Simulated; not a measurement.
Name a neutral molecule of C, O, Sn and H with LUMO energy (ωB97M-V/def2-TZVPP) between 1.10 and 1.40 eV and size of the dipole moment (ωB97M-V/def2-TZVPP) between 1.10 and 1.40 D (PBE0-D4/def2-TZVP geometry).

`CC[O][SnH2][CH3]` (1.38 eV, 1.39 D); `CC[O][SnH3]` (1.10 eV, 1.37 D). Other molecules can fit too; these were computed, each in one conformer that needn't be the lowest.

Wall-clock time of a run on species here: PBE0-D4/def2-TZVP vibrational analysis, 2.9 min. It ran on 4 threads of Arm Neoverse V1. Shared host; development build.
